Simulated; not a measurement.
A set of 12 reactions (hydrogenolysis), with CCSD(T)/CBS values in kJ/mol:

```
                                         reaction      ΔE
`FC(F)(Cl)C(F)(F)Cl` + H₂ → `FC(F)Cl` + `FC(F)Cl`   -67.4
                  `BC(=N)CF` + H₂ → `N=CCF` + BH₃   -21.5
                `N=C(F)BS` + H₂ → `BC(=N)F` + H₂S    94.7
 `C[SiH2][SiH](F)F` + H₂ → `C[SiH2][SiH2]F` + H–F   128.1
              `CC1(F)OCO1` + H₂ → `FC1OCO1` + CH₄   -34.5
        `FC(I)[SiH2]Cl` + H₂ → `Cl[SiH2]CI` + H–F  -137.3
  `C=C=C(O)[SiH2]S` + H₂ → `C=C=C(O)[SiH3]` + H₂S    41.4
                  `C#CCOCC` + H₂ → `CC` + `C#CCO`   -86.3
              `BN/C=N/C=C` + H₂ → `C=CN=C` + `BN`   -49.8
    `F[CH]([GeH3])Br` + H₂ → `F[CH2][GeH3]` + HBr   -67.6
  `ClC[SiH2][SnH3]` + H₂ → `[SiH3][SnH3]` + `CCl`   -27.3
       `C[SiH](Cl)CN` + H₂ → `C[SiH2]Cl` + CH₃NH₂   -21.8
```

Gas-phase electronic energies from the program, PBE0-D4/def2-TZVP geometries. CCSD(T)/CBS adds triple-zeta CCSD(T) − MP2 to the extrapolated MP2 energy (def2 sets, frozen cores). This one scheme is used for every species. DFT in def2-TZVPP. B3LYP here is the variant with VWN-RPA as its local correlation; programs differ in this. def2 core potentials past Kr. For Br, Ge, I, Sn outer-core shells are correlated without core-valence functions, which leaves a few kJ/mol of doubt a bond. Scalar relativity is left out up to krypton. Each species was taken in one conformer, which may not be the lowest.

Question: Give the mean, mean absolute and largest difference (level minus CCSD(T)/CBS, kJ/mol) for: PBE-D4, r2SCAN-D4, B3LYP-D4, ωB97X-V, ωB97M-V, HF/def2-TZVPP, MP2/def2-TZVPP, SCS-MP2/def2-TZVPP, CCSD(T)/def2-TZVPP, MP2/def2-QZVPP, SCS-MP2/def2-QZVPP, HF/CBS(def2), MP2/CBS(def2), CCSD/CBS(def2). (Best estimate.)

Answer: The calculation gave: 
```csv
level,mean,mean absolute,largest
PBE-D4,5.9,6.9,23.0
r2SCAN-D4,6.2,6.5,20.3
B3LYP-D4,1.0,4.1,18.0
ωB97X-V,0.6,3.9,14.3
ωB97M-V,1.6,2.6,11.8
HF/def2-TZVPP,-22.8,22.8,-37.8
MP2/def2-TZVPP,2.9,3.7,7.9
SCS-MP2/def2-TZVPP,-2.2,2.7,-5.8
CCSD(T)/def2-TZVPP,-1.7,2.1,-4.8
MP2/def2-QZVPP,3.8,4.8,8.3
SCS-MP2/def2-QZVPP,-1.4,2.3,-5.6
HF/CBS(def2),-23.1,23.4,-40.3
MP2/CBS(def2),4.6,5.7,10.5
CCSD/CBS(def2),-5.3,5.3,-8.6
```

The largest T1 diagnostic in the set is 0.016, for `N=C(F)BS` (customary mark 0.02).

CCSD(T)/CBS is a level of theory with its own doubt, and the functionals carry their triple-zeta basis error, so these figures describe this set and don't rank the functionals.

Wall times of runs on species here (2 to 14 atoms): PBE-D4/def2-TZVPP single point (34 runs), 0.1 to 4.6 s each on 2 to 4 threads; B3LYP-D4/def2-TZVPP single point (34 runs), 0.1 to 12 s each on 2 to 4 threads; wB97X-V/def2-TZVPP single point (34 runs), 0.15 to 15 s each on 2 to 4 threads; wB97M-V/def2-TZVPP single point (34 runs), 0.15 to 20 s each on 2 to 4 threads; MP2/def2-QZVPP single point (24 runs), 4.9 to 46 s each on 2 to 4 threads, plus one NVIDIA H100 GPU for one of the runs; PBE0-D4/def2-TZVP vibrational analysis (27 runs), 0.15 s to 4.1 min each on 2 to 4 threads, plus one NVIDIA H100 GPU for one of the runs. They ran on various AMD EPYC, Arm Neoverse and Intel Xeon processors (where recorded). Some hosts and some GPUs were shared, and the program was a development build.
